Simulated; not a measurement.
Q: Fr, 87 electrons, occupied as [Rn] 7s0.5 7p0.5 (fractional occupations, a model configuration). All-electron calculation, Dirac Kohn-Sham, PBE, spin-unpolarised, spherical densities, finite nucleus; open shells fill j = l - 1/2 first; Fermi nuclear charge, rms radius 5.6951 fm. Program: a radial shooting solver on a logarithmic mesh with Libxc functionals. Some entries of the table are withheld. Estimate them.

orbital  occ.  eigenvalue (hartree)  <r^2> (bohr^2)
1s1/2       2             -3715.403       0.0003058
2s1/2       2             -679.0798        0.004546
2p1/2       2             -654.0382        0.003165
2p3/2       4             -547.1437        0.004337
3s1/2       2             -167.4938         0.02940
3p1/2       2             -156.0316         0.02654
3p3/2       4             -131.7772         0.03276
3d3/2       4             -113.0905         0.02477
3d5/2       6             -108.0355         0.02644
4s1/2       2             -40.52638             (1)
4p1/2       2             -35.43585          0.1392
4p3/2       4             -29.30052          0.1684
4d3/2       4             -21.04413             (2)
4d5/2       6             -19.90240             (3)
4f5/2       6              -9.11019          0.1839
4f7/2       8              -8.83020          0.1891
5s1/2       2              -8.12605          0.6307
5p1/2       2              -6.25491          0.7004
5p3/2       4              -4.94107          0.8545
5d3/2       4              -2.23570           1.180
5d5/2       6              -2.05332           1.259
6s1/2       2              -1.05970           3.502
6p1/2       2                   (4)           4.771
6p3/2       4                   (5)           6.243
7s1/2     0.5              -0.09184           34.26
7p1/2     0.5              -0.03890           67.49
7p3/2       0              -0.03128           84.10

A: 
(1) 4s1/2 <r^2> (bohr^2): 0.1385
(2) 4d3/2 <r^2> (bohr^2): 0.1710
(3) 4d5/2 <r^2> (bohr^2): 0.1807
(4) 6p1/2 eigenvalue (hartree): -0.59410
(5) 6p3/2 eigenvalue (hartree): -0.42632

Cost: the calculation behind this took 0.26 s on one thread of Arm Neoverse N1. The host was shared, so the time is rough.
